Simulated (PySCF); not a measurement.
Choosing a molecule for a target property.

Each SMILES stands for a single optimised conformer of the isolated species, non-relativistic unless stated. Electronic properties by PySCF.

Dipoles, sizes and rotational constants follow the conformer. The torsions of the flexible species, by atom-mapped SMILES:
- `[F:1][C:2]1=[C:3]([SiH3:4])[P@H+:5]1[CH2:6][PH2:7]`: C3–P5–C6–P7 -77°, H–P7–C6–P5 -175°, H–P7–C6–P5 91°
- `[CH3:1]/[C:2](=[CH:3]/[F:4])[C@H:5]([CH3:6])[F:7]`: C1–C2–C5–C6 89°
- `[CH2:1]=[CH:2]/[C:3]([CH:4]=[O:5])=[CH:6]/[F:7]`: C1–C2–C3–C4 0°, C2–C3–C4–O5 0°

Problem. Wanted: smallest rotational constant above 1.4 GHz (GFN2-xTB) and lowest singlet excitation below 6 eV (TDDFT CAM-B3LYP/def2-SVPD), at GFN2-xTB geometries. Which candidate meets both?
A. `O=C1CC(Cl)C1`
B. `FC1=C([SiH3])[P@H+]1CP`
C. `C/C(=C/F)[C@H](C)F`
D. `C=C/C(C=O)=C/F`

Solution. A. Computed values:
```csv
species,smallest rotational constant,lowest singlet excitation
FC1=C([SiH3])[P@H+]1CP,0.622 GHz,5.64 eV
C=C/C(C=O)=C/F,1.368 GHz,3.73 eV
O=C1CC(Cl)C1,1.484 GHz,4.28 eV
C/C(=C/F)[C@H](C)F,1.547 GHz,6.95 eV
```

Problem. Wanted: HOMO–LUMO gap above 8.7 eV (CAM-B3LYP/def2-SVPD) and HOMO energy above -8.9 eV (CAM-B3LYP/def2-SVPD), at GFN2-xTB geometries. Which candidate meets both?
A. `FC1=C([SiH3])[P@H+]1CP`
B. `C/C(=C/F)[C@H](C)F`
C. `C=C/C(C=O)=C/F`
D. `O=C1CC(Cl)C1`

Solution. B. Computed values:
```
               species  HOMO–LUMO gap  HOMO energy
        C=C/C(C=O)=C/F        7.52 eV     -8.53 eV
FC1=C([SiH3])[P@H+]1CP        8.45 eV    -13.29 eV
          O=C1CC(Cl)C1        9.01 eV     -9.04 eV
    C/C(=C/F)[C@H](C)F        9.94 eV     -8.67 eV
```

Run times: 4 timed runs behind this (TDDFT CAM-B3LYP/def2-SVPD; inputs of 11 to 15 atoms) took 22 s to 1.8 min of wall time each, on one thread (processor not recorded).
